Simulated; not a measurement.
(Z)-1,3,3-trifluoroprop-1-ene (C3H3F3), SMILES FC(/C=C\F)F.

Geometry optimised at PBE0-D3(BJ)/def2-SVP. One conformer was computed; it need not be the lowest.

Two levels are set side by side: PBE/def2-SVPD and CAM-B3LYP/def2-SVPD. Energy differences of separate SCF runs at the same geometry; the states with an electron removed or added have multiplicity 2 and 2. Differences are taken from unrounded values.

| quantity | CAM-B3LYP | PBE | PBE minus CAM-B3LYP |
|---|---|---|---|
| vertical ionisation energy (eV) | 10.97 | 10.67 | -0.31 |
| vertical singlet–triplet gap (eV) | 4.38 | 4.44 | 0.06 |
